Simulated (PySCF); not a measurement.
Electron correlation in Cm(85+) (curium, charge +85)

[Ne] 3s1, 2S determinant. Computed with PySCF 2.14 in an uncontracted even-tempered set (16 s from 32 bohr⁻², ratio 2.5; 10 p from 42 bohr⁻², ratio 2.5; 4 d from 150 bohr⁻², ratio 2.7; 4 f from 230 bohr⁻², ratio 2.7), with the non-relativistic Hamiltonian (point nucleus). Frozen: 1s2; 9 electrons correlated; the 17 highest virtual orbitals of each spin left out.

```json
{"level": "CCSD", "correlation energy (mhartree)": "-322.10"}
{"level": "(T)", "correlation energy (mhartree)": "-0.03"}
{"level": "CCSD(T)", "correlation energy (mhartree)": "-322.13"}
```

Diagnostics: T1 = 2.1e-05, D1 = 0.0001, largest double amplitude 0.001.

A non-relativistic calculation at this Z misses sizeable relativistic shifts.

Cost of the coupled-cluster step: roughly 18 core-seconds, for 9 correlated electrons.

Iterations:

```
CC2 = 0
CCSD nocc = (np.int64(5), np.int64(4)), nmo = (76, 76)
frozen orbitals [[0, 77, 78, 79, 80, 81, 82, 83, 84, 85, 86, 87, 88, 89, 90, 91, 92, 93], [0, 77, 78, 79, 80, 81, 82, 83, 84, 85, 86, 87, 88, 89, 90, 91, 92, 93]]
max_cycle = 100
direct = 0
conv_tol = 1e-08
conv_tol_normt = 1e-06
diis_space = 8
diis_start_cycle = 0
Init t2, MP2 energy = -0.321285091140741
Init E_corr(UCCSD) = -0.321285091140746
cycle = 1  E_corr(UCCSD) = -0.322086324263354  dE = -0.000801233123  norm(t1,t2) = 0.000121909
cycle = 2  E_corr(UCCSD) = -0.32210062532899  dE = -1.43010656e-05  norm(t1,t2) = 2.78915e-06
cycle = 3  E_corr(UCCSD) = -0.322100834643982  dE = -2.09314993e-07  norm(t1,t2) = 7.97811e-08
cycle = 4  E_corr(UCCSD) = -0.322100834110474  dE = 5.33508071e-10  norm(t1,t2) = 2.71676e-10
UCCSD converged
E(UCCSD) = -18036.91554743018  E_corr = -0.3221008341104743
UCCSD(T) correction = -2.7247765171108e-05
```

At this charge a non-relativistic calculation is a model, useful for the Z dependence of the correlation energy.
